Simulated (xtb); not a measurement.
xtb input (GFN2-xTB):

```bash
xtb mol.xyz --gfn 2 --sp --chrg 2 --uhf 1
```
mol.xyz:
```
3

N     -0.00000000    -0.00000000    -0.90472069
P      0.00000000     0.00000000     0.55016401
H     -0.00000000    -0.00000000    -1.91941528
```

Output:

```
-----------------------------------------------------------
     |                   =====================                   |
     |                           x T B                           |
     |                   =====================                   |
     |                         S. Grimme                         |
     |          Mulliken Center for Theoretical Chemistry        |
     |                    University of Bonn                     |
      -----------------------------------------------------------

   xtb is free software: you can redistribute it and/or modify it under
   the terms of the GNU Lesser General Public License as published by
   the Free Software Foundation, either version 3 of the License, or
   (at your option) any later version.

   xtb is distributed in the hope that it will be useful,
   but WITHOUT ANY WARRANTY; without even the implied warranty of
   MERCHANTABILITY or FITNESS FOR A PARTICULAR PURPOSE.  See the
   GNU Lesser General Public License for more details.

   Cite this work as:
   * C. Bannwarth, E. Caldeweyher, S. Ehlert, A. Hansen, P. Pracht,
     J. Seibert, S. Spicher, S. Grimme, WIREs Comput. Mol. Sci., 2020, 11,
     e01493. DOI: 10.1002/wcms.1493

   for GFN2-xTB:
   * C. Bannwarth, S. Ehlert and S. Grimme., J. Chem. Theory Comput., 2019,
     15, 1652-1671. DOI: 10.1021/acs.jctc.8b01176
   for GFN1-xTB:
   * S. Grimme, C. Bannwarth, P. Shushkov, J. Chem. Theory Comput., 2017,
     13, 1989-2009. DOI: 10.1021/acs.jctc.7b00118
   for GFN0-xTB:
   * P. Pracht, E. Caldeweyher, S. Ehlert, S. Grimme, ChemRxiv, 2019, preprint.
     DOI: 10.26434/chemrxiv.8326202.v1
   for GFN-FF:
   * S. Spicher and S. Grimme, Angew. Chem. Int. Ed., 2020, 59, 15665-15673.
     DOI: 10.1002/anie.202004239

   for ALPB and GBSA implicit solvation:
   * S. Ehlert, M. Stahn, S. Spicher, S. Grimme, J. Chem. Theory Comput.,
     2021, 17, 4250-4261. DOI: 10.1021/acs.jctc.1c00471

   for ddCOSMO and CPCM-X implicit solvation:
   * M. Stahn, S. Ehlert, S. Grimme, J. Phys. Chem. A,
     2023, XX, XXXX-XXXX. DOI: 10.1021/acs.jpca.3c04382

   for DFT-D4:
   * E. Caldeweyher, C. Bannwarth and S. Grimme, J. Chem. Phys., 2017,
     147, 034112. DOI: 10.1063/1.4993215
   * E. Caldeweyher, S. Ehlert, A. Hansen, H. Neugebauer, S. Spicher,
     C. Bannwarth and S. Grimme, J. Chem. Phys., 2019, 150, 154122.
     DOI: 10.1063/1.5090222
   * E. Caldeweyher, J.-M. Mewes, S. Ehlert and S. Grimme, Phys. Chem. Chem. Phys.
     2020, 22, 8499-8512. DOI: 10.1039/D0CP00502A

   for sTDA-xTB:
   * S. Grimme and C. Bannwarth, J. Chem. Phys., 2016, 145, 054103.
     DOI: 10.1063/1.4959605

   in the mass-spec context:
   * V. Asgeirsson, C. Bauer and S. Grimme, Chem. Sci., 2017, 8, 4879.
[...]
         1        2.0000           -1.2139301             -33.0327
         2        2.0000           -1.1003698             -29.9426
         3        1.7839           -1.0301259             -28.0312
         4        1.7839           -1.0301259             -28.0312
         5        1.4322           -1.0286422             -27.9908 (HOMO)
         6                         -0.8259018             -22.4739 (LUMO)
         7                         -0.8259018             -22.4739
         8                         -0.5966640             -16.2361
         9                         -0.4150982             -11.2954
        10                         -0.4150982             -11.2954
       ...                                ...                  ...
        14                          0.7086834              19.2843
      -------------------------------------------------------------
                  HL-Gap            0.2027404 Eh            5.5168 eV
             Fermi-level           -0.9780868 Eh          -26.6151 eV

 SCC (total)                   0 d,  0 h,  0 min,  0.004 sec
 SCC setup                      ...        0 min,  0.001 sec ( 12.541%)
 Dispersion                     ...        0 min,  0.000 sec (  1.073%)
 classical contributions        ...        0 min,  0.000 sec (  0.555%)
 integral evaluation            ...        0 min,  0.000 sec (  7.212%)
 iterations                     ...        0 min,  0.003 sec ( 63.817%)
 molecular gradient             ...        0 min,  0.000 sec ( 11.255%)
 printout                       ...        0 min,  0.000 sec (  3.202%)

         :::::::::::::::::::::::::::::::::::::::::::::::::::::
         ::                     SUMMARY                     ::
         :::::::::::::::::::::::::::::::::::::::::::::::::::::
         :: total energy              -4.586454223025 Eh    ::
         :: gradient norm              0.042500777646 Eh/a0 ::
         :: HOMO-LUMO gap              5.516846583643 eV    ::
         ::.................................................::
         :: SCC energy                -4.671779883699 Eh    ::
         :: -> isotropic ES            0.522907527343 Eh    ::
         :: -> anisotropic ES         -0.051222302682 Eh    ::
         :: -> anisotropic XC          0.015603668787 Eh    ::
         :: -> dispersion             -0.000560769072 Eh    ::
         :: repulsion energy           0.085325660674 Eh    ::
         :: add. restraining           0.000000000000 Eh    ::
         :: total charge               2.000000000323 e     ::
         :::::::::::::::::::::::::::::::::::::::::::::::::::::

           -------------------------------------------------
          |                Property Printout                |
           -------------------------------------------------

    * Orbital Energies and Occupations

         #    Occupation            Energy/Eh            Energy/eV
      -------------------------------------------------------------
         1        2.0000           -1.2139301             -33.0327
         2        2.0000           -1.1003698             -29.9426
         3        1.7839           -1.0301259             -28.0312
         4        1.7839           -1.0301259             -28.0312
         5        1.4322           -1.0286422             -27.9908 (HOMO)
         6                         -0.8259018             -22.4739 (LUMO)
         7                         -0.8259018             -22.4739
Note: The following floating-point exceptions are signalling: IEEE_DENORMAL
normal termination of xtb
         8                         -0.5966640             -16.2361
         9                         -0.4150982             -11.2954
        10                         -0.4150982             -11.2954
        11                         -0.2988192              -8.1313
        12                         -0.2810835              -7.6487
        13                         -0.2810835              -7.6487
        14                          0.7086834              19.2843
      -------------------------------------------------------------
                  HL-Gap            0.2027404 Eh            5.5168 eV
             Fermi-level           -0.9780868 Eh          -26.6151 eV

     #   Z          covCN         q      C6AA      α(0)
     1   7 N        1.721     0.040    21.141     6.801
     2  15 P        0.862     1.520   126.044    20.866
     3   1 H        0.861     0.440     0.412     1.006

 Mol. C6AA /au·bohr⁶  :        267.909892
 Mol. C8AA /au·bohr⁸  :      11421.442431
 Mol. α(0) /au        :         28.673320

Wiberg/Mayer (AO) data.
largest (>0.10) Wiberg bond orders for each atom

 ---------------------------------------------------------------------------
     #   Z sym  total        # sym  WBO       # sym  WBO       # sym  WBO
 ---------------------------------------------------------------------------
     1   7 N    3.044 --     2 P    2.304     3 H    0.739
     2  15 P    2.326 --     1 N    2.304
     3   1 H    0.761 --     1 N    0.739
 ---------------------------------------------------------------------------

Topologies differ in total number of bonds
Writing topology from bond orders to xtbtopo.mol

molecular dipole:
                 x           y           z       tot (Debye)
 q only:        0.000       0.000      -0.085
   full:        0.000      -0.000      -0.217       0.551
molecular quadrupole (traceless):
                xx          xy          yy          xz          yz          zz
 q only:       -3.776       0.000      -3.776       0.000       0.000       7.552
  q+dip:       -4.858       0.000      -4.858       0.000      -0.000       9.715
   full:       -3.748       0.000      -3.748       0.000      -0.000       7.497

           -------------------------------------------------
          | TOTAL ENERGY               -4.586454223025 Eh   |
          | GRADIENT NORM               0.042500777646 Eh/α |
          | HOMO-LUMO GAP               5.516846583643 eV   |
           -------------------------------------------------

------------------------------------------------------------------------
------------------------------------------------------------------------
 total:
 SCF:
```
